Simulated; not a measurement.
Results of a calculation; reference values are marked as such.
Kinetic energies: the exact non-interacting value of the Kohn-Sham orbitals and orbital-free approximations, in hartree. Species: Fr4+ [Hg] 6p3; Os3+ [Xe] 4f14 5d5; Cl14+ [He] 2s1; Cd41+ [He] 2s2 2p3. Code: a radial shooting solver on a logarithmic mesh with Libxc functionals. Model: non-relativistic Kohn-Sham, r2SCAN, spin-polarised, spherical densities, point nucleus; meta-GGA in the generalised Kohn-Sham scheme. Every spin shell is full or empty, so the densities are truly spherical. Functionals are evaluated on that one density, not self-consistently.

| functional | Fr4+ | Os3+ | Cl14+ | Cd41+ |
|---|---|---|---|---|
| exact | 22472.1 | 16289.0 | 308.063 | 3539.90 |
| Thomas-Fermi | 21467 | 15521 | 277.55 | 3259.1 |
| von Weizsacker | 7738.3 | 5874.4 | 286.29 | 2391.7 |
| TF + vW/9 | 22327 | 16174 | 309.36 | 3524.8 |
| TF + vW/5 | 23015 | 16696 | 334.81 | 3737.4 |
| LC94 | 22483 | 16289 | 308.76 | 3539.2 |
| APBEK | 22488 | 16294 | 308.60 | 3540.9 |
| revAPBEK | 22517 | 16317 | 311.10 | 3557.9 |
| Thakkar | 22297 | 16162 | 309.31 | 3533.3 |
| Pearson | 22294 | 16147 | 295.67 | 3450.7 |
| DePristo-Kress | 22432 | 16255 | 307.72 | 3524.0 |

Time and hardware: 4 timed runs behind this took 0.06 to 0.25 s of wall time each, on one thread (processor not recorded).
